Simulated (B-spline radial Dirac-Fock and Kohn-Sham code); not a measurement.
## Run log: Hs⁵⁺

ΔSCF core binding energies without Breit or QED terms, calculated with a B-spline atomic structure program. Keys: rel is the Hamiltonian (dirac, or spin-free x2c and nr, where L3 and M5 stand for the whole 2p and 3d shells), method is hf or an exchange,correlation pair (spin-unpolarised, also for the hole states), nuc the nuclear model, radius_factor scales its radius, rmax is the box in bohr, h the logarithmic mesh step, order the B-spline order, points the quadrature points per cell, c_factor scales the speed of light, and damp, ndamp, maxit and tol steer the iteration. The run stops when the commutator error falls below 10·tol·max(1, Z/10), or the numerical noise floor, and the energy has settled to about 1e-8 Ha; the virial ratio is −V/T.

Input (task.json):

```json
{"items": [{"Z": 108, "q": 5, "cfg": [[1, 0, 2], [2, 0, 2], [2, 1, 6], [3, 0, 2], [3, 1, 6], [3, 2, 10], [4, 0, 2], [4, 1, 6], [4, 2, 10], [4, 3, 14], [5, 0, 2], [5, 1, 6], [5, 2, 10], [5, 3, 14], [6, 0, 2], [6, 1, 6], [6, 2, 3]], "A": 269, "rrms": 5.9666, "do": "settings", "holes": ["K", "L3", "M5"],
  "settings": [{"rel": "dirac", "method": "hf", "nuc": "fermi", "radius_factor": 1.0, "rmax": 45.0, "h": 0.3, "order": 8, "points": 10, "c_factor": 1.0, "maxit": 68, "damp": 0.995, "ndamp": 100, "tol": 1e-08}]}]}
```

Command: `python xray2_run.py task.json out`

Ground-state iterations:

```
iter   energy (Ha)        error
   1   -42821.07205826  7.50e+00
   2   -42831.08622664  3.54e-01
   3   -42831.10730919  3.51e-01
   4   -42831.12808892  3.48e-01
   5   -42831.14857006  3.46e-01
   6   -42831.16875675  3.43e-01
   7   -42831.18865310  3.40e-01
   8   -42831.20826315  3.38e-01
   9   -42831.22759090  3.35e-01
  10   -42831.24664029  3.33e-01
  11   -42831.26541521  3.31e-01
  12   -42831.28391950  3.29e-01
  13   -42831.30215695  3.28e-01
  14   -42831.32013129  3.26e-01
  15   -42831.33784621  3.24e-01
  23   -42831.47065305  3.11e-01
  31   -42831.58882962  2.98e-01
  39   -42831.69395206  2.86e-01
  47   -42831.78743371  2.74e-01
  55   -42831.87054085  2.62e-01
  63   -42831.94440697  2.51e-01
  68   -42831.98633569  2.45e-01
```

The ground state had not converged after 68 iterations, with total energy -42831.98634 Ha, virial ratio 1.72956 and highest orbital energy -56.50 eV. ΔSCF binding energies: K (1s) 174482.6 eV, L3 (2p3/2) 25220.7 eV, M5 (3d5/2) 5717.9 eV (not all states converged, so these are not final).

Task: One setting is unsound. Which, and why?

Result: damp is so close to 1 that the orbitals hardly move in each step. With the default settings (Dirac Hartree-Fock): The ground state converged in 10 iterations, with total energy -42832.53488 Ha, virial ratio 1.72911 and highest orbital energy -61.20 eV. ΔSCF binding energies: K (1s) 174416.4 eV, L3 (2p3/2) 25157.2 eV, M5 (3d5/2) 5659.1 eV.
